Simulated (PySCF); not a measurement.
**Ga2H3ClO4**

Ga2H3ClO4 is a molecule, neutral, singlet. The structure, one conformer, was relaxed in the gas phase by PBE0-D3(BJ)/def2-SVP. No frequency run checks that it is a minimum.

SMILES: [OH][Ga]([OH])[O][Ga]([OH])[Cl]

```csv
atom,x (Å),y (Å),z (Å)
O1,0.322,-1.009,2.704
Ga2,-0.319,-1.126,1.059
O3,-1.685,-2.212,0.772
O4,0.451,-0.250,-0.295
Ga5,0.186,1.352,-0.977
O6,1.080,1.939,-2.384
Cl7,-1.267,2.624,-0.070
H8,1.084,-0.426,2.775
H9,-1.942,-2.264,-0.155
H10,1.712,1.292,-2.718
```

Shieldings: GIAO PBE0/pcSseg-1. Shifts are against computed references at the same level: H TMS (σ 31.27 ppm). Core levels by delta-SCF with SCAN, pcX-2 on the ionised atom and pcseg-1 elsewhere, spin-free X2C (2p3/2 is the spin-free 2p value less a third of a first-order spin-orbit splitting); from the vacuum level, for chosen atoms.

Task: Give the shieldings and core levels atom by atom.

Result: 
```
atoms   bonded to  σ (ppm)  δ (ppm)  core level (eV)
   O1  1 Ga + 1 H    298.8        -        1s 538.34
  Ga2         3 O   1495.5        -                -
   O3  1 Ga + 1 H    299.0        -        1s 538.34
   O4        2 Ga    234.5        -        1s 537.43
  Ga5  1 Cl + 2 O   1464.0        -                -
   O6  1 Ga + 1 H    284.4        -        1s 538.56
  Cl7        1 Ga    953.1        -     2p3/2 206.05
   H8         1 O    29.84     1.43                -
   H9         1 O    29.86     1.41                -
  H10         1 O    29.30     1.97                -
```

Values are those of this one static structure; atoms that internal rotation interchanges would show their mean in an NMR spectrum.

Task: Which of O1, O3, O4, O6 holds its core electrons tightest, and by how much against the loosest?

Result: O6 (bonded to 1 Ga + 1 H), by 1.13 eV over O4 (bonded to 2 Ga).

Task: By CAM-B3LYP/def2-SVPD (TDDFT singlets, Tamm-Dancoff triplets), where does absorption start?

Result: The lowest singlet lies at 6.16 eV (f 0.012), the strongest of the first 6 at 6.71 eV (f 0.123), the lowest triplet at 5.73 eV.

Shieldings and excitations lack spin-orbit coupling, which matters at and next to atoms heavier than Zn.

Cost: 3 timed runs behind this (inputs of 10 atoms) needed 22 s to 4.5 min of wall time each, on one thread of Intel Xeon 6975P-C. Among them: PBE0/pcSseg-1 NMR shielding, 22 s; TDDFT CAM-B3LYP/def2-SVPD, 4.5 min. The times give a sense of scale, and aren't a controlled comparison. The hosts were shared with other jobs, which can slow a run.
